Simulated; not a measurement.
Harmonic frequencies (cm⁻¹) at PBE0-D4/def2-TZVP from the program: 14, 73, 97, 126, 207, 278, 282, 312, 376, 440, 596, 621, 668, 702, 762, 808, 1122, 1293, 1550, 1803, 3576, 3679, 3682, 3900.

Each molecule was computed in one conformer, which needn't be the lowest.

(1) Which molecule is it?
A. `C=C[SiH](O)I`
B. `O[P]([AlH2])[SiH3]`
C. `BB(C)BCl`
D. `[NH2][In]([OH])[C](=O)O`

## Answers

(1) D.

Wall-clock times of runs on species here: PBE0-D4/def2-TZVP vibrational analysis (4 runs), 1.7 to 3.7 min each. They ran on 2 to 4 threads of various AMD EPYC and Arm Neoverse processors (where recorded), plus one NVIDIA H100 GPU for one of the runs. Some shared hosts and GPUs; development build.
